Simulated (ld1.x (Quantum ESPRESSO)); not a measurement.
## Logarithmic derivatives: At, TM

At (Z = 85), norm-conserving Troullier–Martins (Kleinman–Bylander form), made with ld1.x (Quantum ESPRESSO) 7.5 (LDA (PZ), scalar-relativistic). Core [Xe] 4f14 5d10, reference 6s1.75 6p5.25. Waves: 6s (bound): rc 1.35 bohr; 6d channel at 0.4 Ry: rc 2.40 bohr; 6p (bound): rc 1.80 bohr. Local part: the p channel. Core correction: none.

The phase is arctan(r·u′/u) with u = r·R(r), unwrapped; energies in Ry, scanned from -3 to 5 Ry. A pole is an energy at which the radial function vanishes at the test radius. The pseudo phase is shifted by a multiple of π to meet the all-electron one at the reference energy, and phase errors are pseudo minus all-electron; the curves can meet again beyond the range given. Levels narrower than the energy grid can be missing from the lists of poles.

| channel | radius (bohr) | reference energy (Ry) | poles, all-electron | poles, pseudo | unbroken range about the reference energy with phases within 0.05 rad | phase error 1 Ry above the reference energy (rad) |
| --- | --- | --- | --- | --- | --- | --- |
| s | 2.59 | -1.46 | -0.59 | -2.99, -0.52 | -1.8 to 1.1 | +0.015 |
| p | 2.59 | -0.52 | 1.26 | 1.16 | below 2.4 | -0.006 |
| d | 2.59 | 0.40 | -2.89, 4.09 | 3.38 | -2.5 to 1.0 | -0.081 |

Note: ghost state, extra bound levels that the all-electron valence spectrum of the same l lacks: s at -41.0 eV. A true bound ghost makes a file unfit for plane-wave use.

Phases in the s channel:

```
E (Ry)  all-electron  pseudo
 -3.00         1.205   1.654
 -2.76         1.150   1.253
 -2.52         1.062   1.135
 -2.28         0.902   0.971
 -2.04         0.550   0.624
 -1.80        -0.237  -0.194
 -1.56        -0.965  -0.963
 -1.32        -1.279  -1.278
 -1.08        -1.427  -1.421
 -0.84        -1.512  -1.503
 -0.60        -1.569  -1.556
 -0.36        -1.611  -1.595
 -0.12        -1.645  -1.626
  0.12        -1.675  -1.652
  0.36        -1.702  -1.675
  0.60        -1.729  -1.696
  0.84        -1.756  -1.717
  1.08        -1.786  -1.738
  1.32        -1.819  -1.759
  1.56        -1.857  -1.782
  1.80        -1.904  -1.807
  2.04        -1.964  -1.836
  2.28        -2.045  -1.869
  2.52        -2.162  -1.909
  2.76        -2.339  -1.958
  3.00        -2.622  -2.021
  3.24        -3.046  -2.105
  3.48        -3.521  -2.221
  3.72        -3.884  -2.390
  3.96        -4.115  -2.639
  4.20        -4.261  -2.986
  4.44        -4.358  -3.384
  4.68        -4.427  -3.728
  4.92        -4.478  -3.973
```

The run behind this took 2.1 s on one thread (processor not recorded).
